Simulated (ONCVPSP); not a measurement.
## barium (Ba): ONCV pseudisation with LDA (Perdew-Wang 92), fully relativistic reference atom.

ONCVPSP 4.0.1 input, shortened (lines: element, Z, core and valence counts, functional; n l f; lmax; l rc ep ncon nbas qcut; lloc lpopt rc5 dvloc0; l nproj debl; icmod fcfact rcfact), LDA (Perdew-Wang 92), fully relativistic:

```
  Ba 56.00    9    4  -001012      upf
    1    0    2.00
    2    0    2.00
    2    1    6.00
    3    0    2.00
    3    1    6.00
    3    2   10.00
    4    0    2.00
    4    1    6.00
    4    2   10.00
    5    0    2.00
    5    1    6.00
    5    2    1.00
    6    0    1.00
    2
    0    2.30    0.00    4    8    5.40
    1    2.20    0.00    4    8    3.70
    2    4.00    0.00    4    9    3.70
    4    5    1.60    2.00
    0    2    3.80
    1    2    3.30
    2    1    0.50
    3    3.25    1.40
```

Open shells are filled in proportion to 2j + 1.

All-electron outer shells of the reference configuration (LDA (PZ), scalar-relativistic, ld1.x):

```json
{"shell": "4d", "level (eV)": "-88.37", "outermost node (bohr)": "0.32", "outermost maximum (bohr)": "0.70"}
{"shell": "5s", "level (eV)": "-32.56", "outermost node (bohr)": "0.80", "outermost maximum (bohr)": "1.47"}
{"shell": "5p", "level (eV)": "-17.65", "outermost node (bohr)": "0.86", "outermost maximum (bohr)": "1.67"}
{"shell": "6s", "level (eV)": "-2.94", "outermost node (bohr)": "1.97", "outermost maximum (bohr)": "4.16"}
{"shell": "5d", "level (eV)": "-1.47", "outermost node (bohr)": "1.00", "outermost maximum (bohr)": "2.62"}
```

Results:

```
Cutoffs needed             : 10 Ha and 38 Ha (the cutoffs (Ha) at which the residual kinetic energy of the hardest occupied pseudo-wave falls to 1 and 0.1 mHa per electron) The cutoffs count occupied waves only; projector 2 of the p channel, the hardest unoccupied one, needs 35 Ha at the loose tolerance.
Ghost test                 : no bound ghost flagged; GHOST(+) flagged for s at 85.2 eV
Largest excitation error   : +8.8 meV (all-electron minus pseudo) for 5s2 5p6 5d0 6s0 6p1, out of 4 test configurations
rms error of d²Exc/dni dnj : 5.87 mHa without and 3.34 mHa with the model core
```

Generation and tests took about 5.4 s on one core of a shared server CPU.
